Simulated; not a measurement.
`[SiH3][SiH2][S][GeH3]` + `BB(C)C` → `BB(C)C[SiH3]` + `[SiH3][S][GeH3]`  (formal exchange of groups at the Si–Si bond)

Computed with an electronic-structure code on PBE0-D4/def2-TZVP structures; ΔE is electronic, products minus reactants. CCSD(T)/CBS adds triple-zeta CCSD(T) − MP2 to the extrapolated MP2 energy (def2 sets, frozen cores). Functionals use def2-TZVPP. For Ge outer-core shells are correlated without core-valence functions, which leaves a few kJ/mol of doubt a bond. Scalar relativity is left out up to krypton. Each species was taken in one conformer, which may not be the lowest.

`[SiH3][SiH2][S][GeH3]`:

Cartesian coordinates in Å:
```
Si 1.922 -0.118 -0.847
Si 0.705 -0.379 1.136
S -1.166 -1.362 0.796
Ge -2.292 0.322 -0.127
H 3.222 0.556 -0.576
H 2.181 -1.452 -1.449
H 1.155 0.707 -1.819
H 0.477 0.944 1.783
H 1.452 -1.250 2.081
H -3.708 -0.218 -0.359
H -2.306 1.516 0.839
H -1.643 0.733 -1.457
```

`BB(C)C`:

Cartesian coordinates in Å:
```
B 0.440 -1.384 1.036
B 0.033 -0.102 0.077
C -1.028 -0.257 -1.076
C 0.692 1.311 0.287
H 1.294 -2.171 0.728
H -0.096 -1.593 2.091
H -1.738 -1.079 -0.971
H -0.441 -0.467 -1.983
H -1.574 0.670 -1.278
H -0.004 1.862 0.938
H 0.761 1.890 -0.639
H 1.660 1.321 0.792
```

`BB(C)C[SiH3]`:

```xyz
15

B    -1.663    1.145   -0.629
B    -0.601    0.327    0.343
C     0.110    1.098    1.521
C    -0.209   -1.160    0.069
Si    1.292   -1.193   -1.070
H    -2.836    1.184   -0.371
H    -1.330    1.755   -1.608
H    -0.438    1.959    1.910
H     1.050    1.496    1.112
H     0.388    0.446    2.355
H    -0.973   -1.745   -0.454
H     0.091   -1.696    0.976
H     1.727   -2.596   -1.301
H     0.964   -0.578   -2.384
H     2.428   -0.442   -0.471
```

`[SiH3][S][GeH3]`:

Z-matrix (Å, degrees):
```
Si
S 1 2.131
H 1 1.483 2 106.5
H 1 1.487 2 111.1 3 119.7
H 1 1.487 2 111.1 3 -119.7
Ge 2 2.227 1 98.2 3 -179.6
H 6 1.533 2 105.6 1 179.6
H 6 1.536 2 109.6 1 60.0
H 6 1.536 2 109.7 1 -60.8
```

**Question.** Is it downhill or uphill in electronic energy at CCSD(T)/CBS, and by how much? (Best estimate.)

**Answer.** The program gave: Downhill: ΔE = -8.3 kJ/mol.

**Question.** What do these levels give: B2PLYP, PBE0, MP2/def2-TZVPP, SCS-MP2/def2-TZVPP, CCSD(T)/def2-TZVPP, MP2/CBS(def2)? (An estimate is asked.)

**Answer.** The calculation gave: B2PLYP -8.3, PBE0 1.0, MP2/def2-TZVPP -16.1, SCS-MP2/def2-TZVPP -16.0, CCSD(T)/def2-TZVPP -9.8, MP2/CBS(def2) -14.6 kJ/mol.

Largest T1 diagnostic among the species: 0.012.

From PBE to PBE0 (25 % exact exchange), in def2-TZVPP and without D4, ΔE moves by −3.9 kJ/mol.

Wall times of runs on species here (9 to 15 atoms): PBE0-D4/def2-TZVPP single point (4 runs), 1.9 to 5.5 s each on 2 to 4 threads; PBE0-D4/def2-TZVP relaxation (4 runs), 11 to 32 s each on 2 to 4 threads; PBE0-D4/def2-TZVP vibrational analysis (2 runs), 2.2 to 2.4 min each on 2 threads; CCSD(T)/def2-TZVPP single point (4 runs), 93 s to 5.7 min each on 2 to 4 threads. They ran on AMD EPYC 9R45 or Arm Neoverse V2 (where recorded). Some hosts were shared, and the program was a development build.
